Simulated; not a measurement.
Problem. Isoelectronic series with 75 electrons, each ion in its NIST ground configuration. All-electron calculation, scalar-relativistic Kohn-Sham, PBE, spin-unpolarised, spherical densities, finite nucleus; Fermi nuclear charge, rms radius of each element as measured or else 0.836 A^(1/3) + 0.57 fm. Program: a radial shooting solver on a logarithmic mesh with Libxc functionals. Total energies (hartree) and orbital eigenvalues (Ry) (* marks an orbital that is empty in some or all of the ions):

ion        configuration  E (hartree)         5d        6s*         4f
Re     [Xe] 4f14 5d5 6s2  -16689.4328   -0.39465   -0.43663   -3.11015
Pa16+      [Xe] 4f14 5d7  -27112.0671  -26.53895  -20.42075  -46.99524
Es24+      [Xe] 4f14 5d7  -33584.2597  -48.87770  -37.93526  -82.70111
Bh32+      [Xe] 4f14 5d7  -41038.6378  -76.78080  -60.51093  -126.6466

Estimate the row of Bi8+ ([Xe] 4f14 5d7).

Solution. E (hartree) -21506.9582; 5d -9.96321; 6s* -7.74301; 4f -19.88691.

Cost: 5 timed runs behind this needed 0.14 to 0.16 s of wall time each (median 0.15 s), on one thread (processor not recorded).
